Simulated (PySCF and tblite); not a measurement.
The numbers below are computed, except where a source is named.
System: C₅H₇FSi, numbered as in [F:1][C:2]1=[CH:3][C@H:4]([SiH3:5])[CH:6]=[CH:7]1.

Motion: shift of Si5 from C4 to C6. GFN2-xTB gives an electronic barrier of 9.1 kcal/mol.

PBE0/pcSseg-1 + D3(BJ) on PBE0-D3(BJ)/def2-SVP geometries gives 13.4 kcal/mol and k(298 K) = 452 s⁻¹.

What does BLYP/pcSseg-1 + D3(BJ) give on PBE0-D3(BJ)/def2-SVP geometries?

A barrier of 15.2 kcal/mol, 1.8 above the first DFT barrier (from unrounded values) and, with GFN2-xTB thermal terms, ΔG‡(298 K) = 15.6 kcal/mol and k = 22 s⁻¹ (1 equivalent path).

At the first level the ¹³C lines of C4 / C6 span 2059 Hz and merge at 332 K (80 MHz). What does the second level predict?

A span of 1954 Hz and merging at 374 K.

Programs: tblite and PySCF.

The calculation behind this (14 atoms in its input) took 4.7 min (wall time) on one thread of Arm Neoverse N1, with a peak memory of 0.77 GiB. The host was shared, so the time is rough.
